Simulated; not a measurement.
Reactions of `CN[Si](N)(F)F`.

Computed with an electronic-structure code on PBE0-D4/def2-TZVP structures; ΔE is electronic, products minus reactants. CCSD(T)/CBS adds triple-zeta CCSD(T) − MP2 to the extrapolated MP2 energy (def2 sets, frozen cores). This one scheme is used for every species, atoms too. Functionals use def2-TZVPP. B3LYP here is the variant with VWN-RPA as its local correlation; programs differ in this. Open shells (•) are unrestricted, without spin–orbit coupling. Spin–orbit coupling would lower the free atoms: a little for C, F, Si. def2 core potentials past Kr. For Te outer-core shells are correlated without core-valence functions, so the limit isn't a true one: a few kJ/mol of doubt a bond, and 10 to 20 or more in all where bonds break to atoms. Each species was taken in one conformer, which may not be the lowest.

```tsv
reaction	ωB97X-V (kJ/mol)	B2PLYP (kJ/mol)	B3LYP-D4 (kJ/mol)	HF/CBS(def2) (kJ/mol)
`CN[Si](N)(F)F` → `C[NH]`• + `N[Si](F)F`•	481	465	460	368
`CN[Si](N)(F)F` + NH₃ → `N[Si](N)(F)F` + CH₃NH₂	2	0	3	-4
`CN[Si](N)(F)F` → C• + 2 F• + 6 H• + 2 N• + Si•	4760	4698	4744	3405
`CN[Si](N)(F)F` + H–F → `CN[Si](F)(F)F` + NH₃	-77	-81	-76	-93
`CN[Si](N)(F)F` + `FC(F)(F)[TeH]` → `C[Te]C(F)(F)F` + `N[Si](N)(F)F`	-51	-55	-52	-47
`CN[Si](N)(F)F` + H₂ → `CN[SiH](N)F` + H–F	144	144	146	148
`CN[Si](N)(F)F` + CH₃NH₂ → `CN[Si](F)(F)NC` + NH₃	-2	-1	-4	4
```

(1) Give the CCSD(T)/CBS values in the same order. (Estimate.)

Largest T1 diagnostic: 0.014, for `N[Si](F)F`•.

## Answers

(1) The calculation gave: 491, 3, 4757, -75, -61, 142, -3 kJ/mol.

Wall times of runs on species here (2 to 15 atoms): PBE0-D4/def2-TZVPP single point (13 runs), 0.05 to 12 s each on 2 to 4 threads, plus one NVIDIA H100 GPU for one of the runs; PBE0-D4/def2-TZVP vibrational analysis (11 runs), 0.15 s to 6.4 min each on 2 to 4 threads. They ran on various AMD EPYC, Arm Neoverse and Intel Xeon processors (where recorded). Some hosts and some GPUs were shared, so the times are rough. The program was a development build.
